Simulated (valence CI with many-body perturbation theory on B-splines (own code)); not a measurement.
Results of a calculation; reference values are marked as such.
Lv¹⁰³⁺: what the settings do

Method: valence CI with perturbative core correlation (CI+MBPT): three valence electrons over a frozen Dirac-Fock core [Ne], radial functions for each j: 6 s, 6 p, 5 d, 3 f, 1 g, with the one-electron correlation potential Σ1, the two-electron term Σ2, the three-electron term Σ3, Breit, model QED; selected CI, second order for the rest, scaled by the run's own slope (own B-spline code, finite nucleus).

The last digits are not significant, and no measured levels were compared; by estimate large intervals hold to a few tenths of a per cent, small ones and those within an open d or f shell to about a per cent. The start configuration was taken from a lighter ion of the sequence.

The reference run has the lowest level (3s^2 3p1/2) J=1/2 and an ionisation energy of 21684.2 eV. Its largest variational space holds 2894 state functions.

Levels are named by their leading jj configuration (3d3/2^4 stands for four electrons in 3d with j = 3/2), which in mixed levels can hold well under half, so a name can repeat and another be missing. Letters in brackets count levels of one name in rising energy.

Changed runs:
A. size limit of the variational space 10000 → 3000; second order for the rest on → off
B. correlating orbitals by l 3 3 3 2 1 → 3 1 1 0 0
C. correlating orbitals by l 3 3 3 2 1 → 5 1 3 0 2; highest l in the core sums 6 → 4
D. box radius (bohr) 0.81046 → 0.24 (bad on purpose)

Excitation energies of the reference run in eV, and shifts in cm⁻¹:

| Level | Reference | A | B | C |
| --- | --- | --- | --- | --- |
| (3s 3p1/2^2) J=1/2 | 328.7 | +0.2 | +1189 | +915 |
| (3s^2 3p3/2) J=3/2 | 3721.9 | -0.2 | -837 | -716 |
| (3s 3p1/2 3p3/2) J=3/2 [a] | 3988.4 | -0.3 | -743 | -418 |
| (3s 3p1/2 3p3/2) J=5/2 | 4021.7 | -0.3 | +188 | +87 |
| (3s 3p1/2 3p3/2) J=3/2 [b] | 4050.9 | -0.1 | +4.2 | -136 |
| (3s 3p1/2 3p3/2) J=1/2 | 4075.7 | 0 | +554 | +399 |
| (3s^2 3d3/2) J=3/2 | 4147.3 | 0 | +2206 | +1214 |
| (3s 3p1/2 3d3/2) J=3/2 [a] | 4354.7 | -0.3 | -66 | -356 |
| (3p1/2^2 3p3/2) J=3/2 | 4388.2 | -0.3 | +1165 | +701 |
| (3s 3p1/2 3d3/2) J=5/2 | 4393.5 | -0.3 | +1223 | +442 |
| (3s 3p1/2 3d3/2) J=1/2 | 4450.8 | -0.2 | +2536 | +2013 |
| (3s 3p1/2 3d3/2) J=3/2 [b] | 4474.6 | -0.2 | +2859 | +1882 |
| Ionisation energy (eV) | 21684.2 | 0 | -0.29 | -0.23 |

Run D: It gave no result. The program said: "need at least one array to concatenate".

Cost: 5 timed runs behind this (1 unconverged or failed) lasted 2.8 to 6.4 s of wall time each (median 4.8 s), on one thread of Intel Xeon 6975P-C (Granite Rapids). The hosts were shared with other jobs, which can slow a run.
